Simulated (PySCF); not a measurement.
C3H4N, charge +1, singlet, geometry from GFN2-xTB; HF/6-31G, TDA (PySCF).

This input is right and runs as meant.

Here is a job for PySCF.
```python
from pyscf import gto, scf, tdscf

mol = gto.M(
    atom='''
C    -0.13930086   -1.72220304   -0.00331162
C     0.57724377   -0.58890365    0.00775267
C     0.02427587    0.66938864    0.00086248
H    -1.21884580   -1.72593657   -0.01866445
H     0.35480287   -2.68162891    0.00297254
H     1.66504596   -0.59122777    0.02321822
N    -0.40145166    1.73938060   -0.00436401
H    -0.76415412    2.67343734   -0.00879940
''',
    basis='6-31g',
    charge=1,
    verbose=3,
)

mf = scf.RHF(mol)
mf.kernel()
td = mf.TDA()
td.nstates = 5
td.kernel()
td.analyze()
```

It converges to -170.01169 Eh.

Edit:
```diff
 td.nstates = 5
+td.analyze()
 td.kernel()
-td.analyze()
```

Question: Predict the outcome of the edited job.

Answer: td.analyze() was called ahead of td.kernel(). The run stops with an error: `TypeError: unsupported operand type(s) for *: 'NoneType' and 'float'`.

Edit:
```diff
 ''',
-    basis='6-31g',
+    basis='sto-3g',
     charge=1,
```

Question: What happens when this is run?

Answer: A minimal basis was used for excited states. The run ends without an error and gives excitation energies of 7.49, 7.98, 8.62, 9.57, 10.16 eV, where the correct input gives 6.69, 6.93, 8.00, 8.62, 9.09 eV.

Edit:
```diff
 td = mf.TDA()
-td.nstates = 5
+td.nstate = 5
 td.kernel()
```

Question: Predict the outcome of the edited job.

Answer: td.nstate is no attribute, so the default of three states ran. The run ends without an error and gives excitation energies of 6.69, 6.93, 8.00 eV, where the correct input gives 6.69, 6.93, 8.00, 8.62, 9.09 eV.
